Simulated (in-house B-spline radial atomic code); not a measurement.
Ionisation energies along the 87-electron series, configuration [Xe] 4f14 5d10 5f7 6s2, as differences of self-consistent energies. Dirac energy differences include first-order Breit, QED and recoil terms. NIST's values go from ground level to ground level; the uncertainty of those that are theory runs from under 0.1 % in few-electron ions to several per cent in heavy many-electron ones. Computed with a B-spline radial code for spherical atoms: Dirac-Hartree-Fock, average of the configuration, finite nuclei.

For ions that NIST doesn't list, the configuration is carried over from the isoelectronic series.

```json
{"ion": "No15+", "configuration after": "[Xe] 4f14 5d10 5f6 6s2", "ionisation energy (eV)": "288.2", "IE/(q+1)² (eV)": "1.1256", "Breit and QED recoil part (eV)": "0.12936", "tabulated value (eV)": "312", "tabulated kind": "tabulated theory", "computed minus tabulated (eV)": "-23.8"}
{"ion": "Lr16+", "configuration after": "[Xe] 4f14 5d10 5f6 6s2", "ionisation energy (eV)": "319.5", "IE/(q+1)² (eV)": "1.1055", "Breit and QED recoil part (eV)": "0.13107", "tabulated value (eV)": "344", "tabulated kind": "tabulated theory", "computed minus tabulated (eV)": "-24.5"}
{"ion": "Rf17+", "configuration after": "[Xe] 4f14 5d10 5f6 6s2", "ionisation energy (eV)": "352.0", "IE/(q+1)² (eV)": "1.0865", "Breit and QED recoil part (eV)": "0.13178", "tabulated value (eV)": "-", "tabulated kind": "-", "computed minus tabulated (eV)": "-"}
{"ion": "Db18+", "configuration after": "[Xe] 4f14 5d10 5f6 6s2", "ionisation energy (eV)": "?", "IE/(q+1)² (eV)": "?", "Breit and QED recoil part (eV)": "?", "tabulated value (eV)": "-", "tabulated kind": "-", "computed minus tabulated (eV)": "-"}
{"ion": "Sg19+", "configuration after": "[Xe] 4f14 5d10 5f6 6s2", "ionisation energy (eV)": "?", "IE/(q+1)² (eV)": "?", "Breit and QED recoil part (eV)": "?", "tabulated value (eV)": "-", "tabulated kind": "-", "computed minus tabulated (eV)": "-"}
{"ion": "Bh20+", "configuration after": "[Xe] 4f14 5d10 5f6 6s2", "ionisation energy (eV)": "457.0", "IE/(q+1)² (eV)": "1.0362", "Breit and QED recoil part (eV)": "0.12769", "tabulated value (eV)": "-", "tabulated kind": "-", "computed minus tabulated (eV)": "-"}
```

Question: Fill in the row of Db18+.

Answer: ionisation energy (eV): 385.8; IE/(q+1)² (eV): 1.0687; Breit and QED recoil part (eV): 0.13145.

Question: Fill in the row of Sg19+.

Answer: ionisation energy (eV): 420.8; IE/(q+1)² (eV): 1.0519; Breit and QED recoil part (eV): 0.1301.

Where a p, d or f electron is removed, the computed value is a mean over both j, so it misses the tabulated one by a part of the spin-orbit splitting; averaging over terms and missing correlation add to the gap, relatively most at low charge.

Time and hardware: 12 timed runs behind this took 1.1 to 2.5 s of wall time each (median 1.5 s), on one thread (processor not recorded).
